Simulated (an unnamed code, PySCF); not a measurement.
Reaction R1 + R2 → P1, each structure at its B3LYP-D3(BJ)/def2-TZVP stationary point, reached from a drawn start (curvature not checked).
R1: H2O (SMILES O), charge 0, multiplicity 1.
R2, H4MoO5 (SMILES O.[O]=[Mo](=[O])([OH])[OH]) (charge 0, multiplicity 1):
```xyz
10

Mo     0.385    -1.064     0.077
O      1.187     0.143     0.968
O      1.509    -2.072    -0.684
O     -0.641    -0.193    -1.206
O     -0.708    -2.072     1.233
H     -0.748     0.777    -1.055
H     -0.741    -3.035     1.230
O     -0.429     2.345    -0.236
H     -0.069     3.094    -0.723
H      0.254     2.077     0.397
```
P1, H6MoO6 (SMILES O.O.[O]=[Mo](=[O])([OH])[OH]) (charge 0, multiplicity 1):
```xyz
13

Mo    -0.38585     0.30523     0.50825
O      0.16541     1.34187     1.73532
O      0.91746    -0.14902    -0.50442
O     -1.89115     0.95691    -0.41844
O     -0.95118    -1.27437     1.29407
H     -1.81963     1.82176    -0.84263
H     -0.59786    -2.09709     0.87564
O      0.30988     2.66890    -0.75498
H      1.06561     2.31851    -1.24290
H      0.67187     3.04224     0.05927
O      0.45632    -3.03348    -0.23305
H      1.12325    -3.62330     0.13325
H      0.93587    -2.27826    -0.60949
```

P less R. No zero-point or thermal terms; no spin–orbit coupling. One arrangement of each flexible species, with no search for the lowest. No counterpoise correction.

Correlated levels freeze the cores.

Codes used: unnamed code; PySCF for the D3/D4 terms. All values are computed, each at the level named. Elements past Kr take the def2 small-core potentials, without spin–orbit coupling.

### Question
One of these levels gives -13.53 kcal/mol for the reaction energy. Which one is it?
A) MP2/def2-TZVPPD
B) HF/def2-QZVPPD
C) SVWN5/def2-TZVPPD
D) BLYP-D3(BJ)/def2-TZVPPD

### Answer
C, SVWN5/def2-TZVPPD. The others give -2.82 (HF/def2-QZVPPD), -7.46 (BLYP-D3(BJ)/def2-TZVPPD), -5.89 (MP2/def2-TZVPPD)
